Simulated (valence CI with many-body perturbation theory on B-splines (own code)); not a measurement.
The numbers below are computed, except where a source is named.
Fl108+: what each term of the Hamiltonian does

Method: relativistic CI+MBPT: four valence electrons over a frozen Dirac-Fock core [He], a basis of 11 s, 11 p, 9 d, 7 f, 5 g, 2 h, 1 i functions for each j, with the one-electron correlation potential Σ1 (screened to all orders), the two-electron term Σ2, the three-electron term Σ3, Breit, model QED; selected single and double excitations, second order for the rest (own B-spline code, finite nucleus).

No measured spectrum was set against this ion. As an estimate, large intervals hold to a few tenths of a per cent, small ones and those within an open d or f shell to about a per cent. Among the levels kept, up to 320 cm⁻¹ of a level comes from second order outside the variational space, and about a tenth of that is noise between levels of different J, which matters for small intervals. The start configuration was taken from a lighter ion of the sequence.

Each rung adds one term. CI alone is the Dirac-Coulomb CI over the frozen core; QED comes last and gives the full result, which names the levels. Energies are above (2s^2 2p1/2^2) J=0 on the same rung, in eV.

Levels are named by their leading jj configuration (3d3/2^4 stands for four electrons in 3d with j = 3/2), which in mixed levels can hold well under half, so a name can repeat and another be missing. Letters in brackets count levels of one name in rising energy.

```
                     Level  CI alone   + Σ1   + Σ2   + Σ3  + Breit   Full
    (2s^2 2p1/2 2p3/2) J=1     12599  12600  12600  12600    12433  12425
    (2s^2 2p1/2 2p3/2) J=2     12638  12639  12639  12639    12440  12432
    (2s 2p1/2^2 2p3/2) J=2     13121  13121  13121  13120    13040  12947
    (2s 2p1/2^2 2p3/2) J=1     13274  13274  13273  13273    13212  13119
        (2s^2 2p3/2^2) J=2     25345  25347  25347  25346    25023  25005
        (2s^2 2p3/2^2) J=0     25433  25436  25436  25435    25148  25130
(2s 2p1/2 2p3/2^2) J=2 [a]     25695  25696  25696  25695    25465  25363
    (2s 2p1/2 2p3/2^2) J=3     25786  25787  25787  25786    25498  25396
    (2s 2p1/2 2p3/2^2) J=0     25861  25863  25862  25862    25668  25566
(2s 2p1/2 2p3/2^2) J=2 [b]     25949  25951  25950  25949    25699  25597
(2s 2p1/2 2p3/2^2) J=1 [a]     25929  25930  25930  25929    25704  25602
(2s 2p1/2 2p3/2^2) J=1 [b]     25933  25934  25934  25933    25706  25604
     (2p1/2^2 2p3/2^2) J=2     26471  26472  26470  26469    26341  26156
     (2p1/2^2 2p3/2^2) J=0     26561  26561  26560  26559    26467  26281
       (2s^2 2p1/2 3s) J=0     32431  32432  32433  32432    32237  32240
       (2s^2 2p1/2 3s) J=1     32441  32442  32443  32442    32238  32241
    (2s^2 2p1/2 3p1/2) J=1     32573  32574  32574  32574    32394  32371
    (2s^2 2p1/2 3p1/2) J=0     32684  32685  32685  32684    32526  32502
       (2s 2p1/2^2 3s) J=1     32905  32905  32905  32904    32817  32735
```

Problem. How does the ionisation energy move along the ladder, and which term matters most?

Solution. CI alone 55530, + Σ1 55531, + Σ2 55532, + Σ3 55531, + Breit 55302, + QED 55273 eV. The largest step is Breit, -229 eV.

Time and hardware: the run behind this needed 3.3 min of wall time on one thread of Intel Xeon Platinum 8375C (Ice Lake). The host was shared with other jobs, which can slow a run.
